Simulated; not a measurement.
Problem. Charge is removed step by step from the 4f7/2 level of the platinum ion Pt11+, starting from [Kr] 4d10 4f(5/2: 6, 7/2: 8) 5s2 5p5. All-electron calculation, Dirac Kohn-Sham, PBE, spin-unpolarised, spherical densities, finite nucleus; open shells fill j = l - 1/2 first; Fermi nuclear charge, rms radius 5.427 fm. Program: a radial shooting solver on a logarithmic mesh with Libxc functionals. At the starting occupation the eigenvalue is -261.60 eV. Estimate the energy to remove one whole electron from this level, the eigenvalue at the end, and how far E(n) bends from a straight line.

Solution. Delta-SCF 279.75 eV; final eigenvalue -298.15 eV; the deviation from the straight line is -4.570 eV at 0.5 electron removed, the largest on the grid computed. Slater's transition state (half an electron removed) gives 279.69 eV. Integrating minus the eigenvalue over the occupation (Janak's theorem) gives 279.75 eV. The mean slope of the eigenvalue, de/dn, is 36.6 eV per electron.

Run times: 5 timed runs behind this took 0.15 to 0.19 s of wall time each (median 0.17 s), on one thread (processor not recorded).
